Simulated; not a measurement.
Calculated with an electronic-structure code (gas phase, PBE0-D4/def2-TZVP geometries, no zero-point term in ΔE). CBS: MP2 limit from def2 TZ/QZ plus the TZ coupled-cluster correction, frozen cores. Functionals use def2-TZVPP. For Ge outer-core shells are correlated without core-valence functions, which leaves a few kJ/mol of doubt a bond. Scalar relativity is left out up to krypton. One conformer a species, not always the lowest.

`O[CH](F)[GeH2][F]` + `C#CC=C` → `C#[C][GeH2][F]` + `C=CC(O)F`  (formal exchange of groups at a Ge–C bond)

```csv
level,ΔE (kcal/mol)
r2SCAN,-8.2
MP2/def2-TZVPP,-11.8
```

(1) What does CCSD(T)/CBS give? (An estimate is asked.)

Largest T1 diagnostic among the species: 0.013.

Results:

(1) The program gave: -10.7 kcal/mol. The listed levels differ from it by 2.5, -1.1 kcal/mol.

From PBE to PBE0 (25 % exact exchange), in def2-TZVPP and without D4, ΔE moves by −2.1 kcal/mol. In def2-TZVPP, CCSD(T) changes the Hartree–Fock value by +0.9 kcal/mol (the triples alone add +0.2 kcal/mol) and MP2 changes it by +1.1 kcal/mol.

CCSD(T)/CBS has its own doubt, a few kJ/mol and more with outer-core shells, so smaller differences from it don't rank the levels.

Wall times of runs on species here (7 to 10 atoms): PBE0-D4/def2-TZVPP single point (4 runs), 0.9 to 2.3 s each; CCSD(T)/def2-TZVPP single point (4 runs), 16 s to 2.8 min each. They ran on 2 to 4 threads of Arm Neoverse V2 (where recorded). Some hosts were shared, and the program was a development build.
